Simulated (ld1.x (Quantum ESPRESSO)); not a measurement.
Pseudopotential generation for radium (Ra): TM, PBEsol, scalar-relativistic.

| Property | Result |
| --- | --- |
| Element | radium (Ra) |
| Generator | ld1.x (Quantum ESPRESSO) 7.5 |
| Type | norm-conserving Troullier–Martins (Kleinman–Bylander form) |
| Functional | PBEsol |
| Relativity | scalar-relativistic |
| Frozen core | [Xe] 4f14 5d10 6s2 |
| Valence charge | 8 |
| Reference configuration | 6p6 6d0 7s0 7p0 (charge +2) |
| Partial waves | 6p (bound): rc 2.80 bohr; 6d (bound, empty): rc 3.55 bohr; 7s (bound, empty): rc 3.65 bohr |
| Local potential | the s channel |
| Core correction | a·sin(br)/r model core, default radius (core density twice the valence density) |

What the tests gave:

- Cutoffs needed: 15 Ry and 25 Ry (the cutoffs (Ry, on a coarse ladder) from which the occupation-weighted sum of valence levels, in a spherical-Bessel basis at the reference potential, stays within 10 and 1 mRy of its value at 400 Ry)
- Ghost test: no extra level below or beside the all-electron valence levels (p, d, s, f tested) (spherical-Bessel basis up to 400 Ry, 20 bohr box)
- Largest excitation error: -427 meV (all-electron minus pseudo) for 6p6 6d0 7s0 7p2, out of 7 test configurations

Generation and tests took about 3 s on one core of a shared server CPU.
